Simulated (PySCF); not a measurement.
Two species compared at the same levels of theory.

First species: C6H7N3.
SMILES: `C#Cc1nn(C)nc1C`

Second species: CF3SO3CH3, C2H3F3O3S.
Structure used (GFN2-xTB), in Å, numbered top down from 1:
```
atom  x, y, z in Å
C1     1.9943   -0.2777    0.2036
O2     0.5912   -0.4989    0.3204
S3    -0.3250    0.5004   -0.5097
O4    -0.2993    0.1983   -1.8954
O5    -0.1218    1.8394   -0.0859
C6    -1.9218   -0.1473    0.2165
F7    -1.9439    0.0624    1.5238
F8    -2.0185   -1.4477   -0.0122
F9    -2.9629    0.4630   -0.3336
H10    2.3110   -0.4541   -0.8256
H11    2.2271    0.7480    0.4941
H12    2.4709   -0.9865    0.8778
```

Levels: PBE0/def2-SVPD for dipole moment, HOMO energy, LUMO energy, HOMO–LUMO gap, static isotropic polarisability and electronic spatial extent ⟨r²⟩ about the centre of nuclear charge; TDDFT PBE0/def2-SVPD for lowest singlet excitation; TDA PBE0/def2-SVPD for lowest triplet excitation (Tamm–Dancoff); GFN2-xTB for rotational constant A and rotational constant C. Geometries: GFN2-xTB. Each structure is a single optimised conformer of the isolated species, non-relativistic unless stated. Electronic properties by PySCF.

The conformers computed, where there is a choice (atom-mapped SMILES and torsion angles):
- `[CH3:1][O:2][S:3](=[O:4])(=[O:5])[C:6]([F:7])([F:8])[F:9]`: C1–O2–S3–O4 75°, O2–S3–C6–F7 63°

```
                                                         property    column X    column Y
                                                    dipole moment      0.85 D      3.04 D
                                                      HOMO energy    -6.93 eV    -9.40 eV
                                                      LUMO energy    -0.65 eV     0.14 eV
                                                    HOMO–LUMO gap     6.28 eV     9.54 eV
                                        lowest singlet excitation     5.53 eV     8.13 eV
                         lowest triplet excitation (Tamm–Dancoff)     3.99 eV     7.60 eV
                                  static isotropic polarisability     92.6 au     58.2 au
electronic spatial extent ⟨r²⟩ about the centre of nuclear charge  1225 bohr²  1154 bohr²
                                            rotational constant A   3.030 GHz   2.294 GHz
                                            rotational constant C   0.935 GHz   1.091 GHz
```

Q: Which column belongs to which species?

A: Column X is the first species and column Y the second. The first has 16 atoms and 64 electrons, the second 12 and 82.

Q: How does each property change from the first species to the second?

A: dipole moment +2.19 D; HOMO energy -2.47 eV; LUMO energy +0.79 eV; HOMO–LUMO gap +3.26 eV; lowest singlet excitation +2.60 eV; lowest triplet excitation (Tamm–Dancoff) +3.61 eV; static isotropic polarisability -34.4 au; electronic spatial extent ⟨r²⟩ about the centre of nuclear charge -71 bohr²; rotational constant A -0.736 GHz; rotational constant C +0.156 GHz.

On the first: The vertical singlet–triplet gap S1 − T1 is 1.54 eV (TDDFT singlet less Tamm–Dancoff triplet; S1: HOMO→LUMO, weight 0.91; T1: HOMO→LUMO, weight 0.90). The polarisability is 13.73 Å³ as a volume (1 au = 0.148185 Å³), or 1.45 au for each of the 64 electrons. GFN2-xTB frequencies show an imaginary mode (25i cm⁻¹), so this geometry is no minimum at that level.

On the second: No computed singlet falls in the visible range (750 to 380 nm, 1.65 to 3.26 eV); S1 lies 4.87 eV above its blue end. The dipole equals about 10.1 × 10⁻³⁰ C·m (1 D = 3.33564 × 10⁻³⁰ C·m).

Time and hardware: of two timed runs behind this (TDDFT PBE0/def2-SVPD; inputs of 12 to 16 atoms), the shorter took 52 s of wall time and the longer 89 s, on one thread (processor not recorded).
